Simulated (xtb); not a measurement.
xtb input (GFN-FF):

```bash
xtb mol.xyz --gfnff --opt tight --chrg 0 --uhf 0
```
mol.xyz:
```
2

In    -0.00000000    -0.00000000    -1.08152155
Br     0.00000000     0.00000000     1.51413017
```

Output:

```
           -------------------------------------------------
          |                Calculation Setup                |
           -------------------------------------------------

          ==================== Thresholds ====================
          CN  :   150.00000
          rep :   500.00000
          disp:  2500.00000
          HB1 :   250.00000
          HB2 :   450.00000

          Pauling EN used:
          Z :35  EN :  2.96
          Z :49  EN :  1.78
          electric field strengths (au): 0.000

           -------------------------------------------------
          |           Force Field Initialization            |
           -------------------------------------------------

          distances ...
          ----------------------------------------
          generating topology and atomic info file ...
          pair mat ...
          computing topology distances matrix with Floyd-Warshall algo ...
          making topology EEQ charges ...
          #fragments for EEQ constrain: 1
          ----------------------------------------
          generating topology and atomic info file ...
          pair mat ...
          computing topology distances matrix with Floyd-Warshall algo ...
          making topology EEQ charges ...
          #fragments for EEQ constrain: 1
          rings ...
          # BATM   0
          # H in HB   0

  atom   neighbors  erfCN metchar sp-hybrid imet pi  qest     coordinates
    1  In      1    0.96   0.05         0    1    0   0.098   -0.000000   -0.000000   -2.043780
    2  Br      1    0.96   0.00         0    0    0  -0.098    0.000000    0.000000    2.861291

          #atoms :   2
          #bonds :   1
          #angl  :   0
          #tors  :   0
          #nmol  :   1
          #optfrag :   1
           -------------------------------------------------
          |                   G F N - F F                   |
          |          A general generic force-field          |
          |                  Version 1.0.3                  |
           -------------------------------------------------
          Number of HB bonds (bound hydrogen)     0
          Number of HB bonds (unbound hydrogen)   0
          Number of XB bonds                      0

 E+G (total)                   0 d,  0 h,  0 min,  0.000 sec
 distance/D3 list               ...        0 min,  0.000 sec (  1.539%)
 non bonded repulsion           ...        0 min,  0.000 sec ( 12.493%)
 dCN                            ...        0 min,  0.000 sec (  2.968%)
[...]

........................................................................
.............................. CYCLE    6 ..............................
........................................................................
     iter. time                 ...        0 min,  0.000 sec
 * total energy  :    -0.0785369 Eh     change       -0.1422666E-06 Eh
   gradient norm :     0.0001529 Eh/α   predicted    -0.1772775E-06 (  24.61%)
   displ. norm   :     0.0005118 α      lambda       -0.5070676E-07
   maximum displ.:     0.0005118 α      in ANC's #1, #1, #1, ...

   *** GEOMETRY OPTIMIZATION CONVERGED AFTER 6 ITERATIONS ***

------------------------------------------------------------------------
 total energy gain   :        -0.0062476 Eh       -3.9204 kcal/mol
 total RMSD          :         0.1581757 a0        0.0837 Å
 total power (kW/mol):        -2.7338420 (step)********** (real)
------------------------------------------------------------------------

 ANCopt (total)                0 d,  0 h,  0 min,  0.001 sec
 optimizer setup                ...        0 min,  0.000 sec ( 10.917%)
 model hessian                  ...        0 min,  0.000 sec (  4.578%)
 ANC generation                 ...        0 min,  0.000 sec ( 13.830%)
 coordinate transformation      ...        0 min,  0.000 sec (  3.628%)
 single point calculation       ...        0 min,  0.000 sec ( 14.168%)
 optimization log               ...        0 min,  0.000 sec ( 12.037%)
 hessian update                 ...        0 min,  0.000 sec (  1.194%)
 rational function              ...        0 min,  0.000 sec ( 14.919%)

================
 final structure:
================
2
 xtb: 6.7.1
In           0.00000000000000        0.00000000000000       -0.99781855280642
Br           0.00000000000000        0.00000000000000        1.43042717280642
Note: The following floating-point exceptions are signalling: IEEE_DIVIDE_BY_ZERO IEEE_UNDERFLOW_FLAG IEEE_DENORMAL
normal termination of xtb

 Bond Distances (Angstroems)
 ---------------------------
In1-Br2=2.4282       Br2-In1=2.4282
 In Br Rav=2.4282 sigma=0.0000  Rmin=2.4282  Rmax=2.4282     1

 selected bond angles (degree)
 --------------------

 selected dihedral angles (degree)
 ---------------------------------

           -------------------------------------------------
          |                Final Singlepoint                |
           -------------------------------------------------
         :::::::::::::::::::::::::::::::::::::::::::::::::::::
         ::                     SUMMARY                     ::
         :::::::::::::::::::::::::::::::::::::::::::::::::::::
         :: total energy              -0.078536879594 Eh    ::
         :: gradient norm              0.000152852578 Eh/a0 ::
         ::.................................................::
         :: bond energy               -0.087526178278 Eh    ::
         :: angle energy               0.000000000000 Eh    ::
         :: torsion energy             0.000000000000 Eh    ::
         :: repulsion energy           0.013852930982 Eh    ::
         :: electrostat energy        -0.004207119960 Eh    ::
         :: dispersion energy         -0.000656512338 Eh    ::
         :: HB energy                  0.000000000000 Eh    ::
         :: XB energy                  0.000000000000 Eh    ::
         :: bonded atm energy          0.000000000000 Eh    ::
         :: external energy            0.000000000000 Eh    ::
         :: add. restraining           0.000000000000 Eh    ::
         :: total charge               0.000000000000 e     ::
         :::::::::::::::::::::::::::::::::::::::::::::::::::::

           -------------------------------------------------
          |                Property Printout                |
           -------------------------------------------------

molecular dipole:
                 x           y           z       tot (Debye)
 q only:        0.000       0.000      -0.511       1.298
           -------------------------------------------------
          |                Geometry Summary                 |
           -------------------------------------------------

      molecular mass/u    :      194.7216144
   center of mass at/Å    :        0.0000000       0.0000000      -0.0013940
  moments of inertia/u·Å² :        0.0000000E+00   0.2778097E+03   0.2778097E+03
rotational constants/cm⁻¹ :             Infinity   0.6068050E-01   0.6068050E-01

 * 1 selected distances

     #   Z          #   Z                                           value/Å
     0   0          0   0                                         0.0000000 (max)

 * 0 distinct bonds (by element types)

   Z      Z             #   av. dist./Å        max./Å        min./Å

optimized geometry written to: xtbopt.xyz

           -------------------------------------------------
          | TOTAL ENERGY               -0.078536879594 Eh   |
          | GRADIENT NORM               0.000152852578 Eh/α |
           -------------------------------------------------
########################################################################
[WARNING] Runtime exception occurred
-1- gfnff_setup: Could not read topology file.
########################################################################

------------------------------------------------------------------------
------------------------------------------------------------------------
 total:
 SCF:
 ANC optimizer:
```
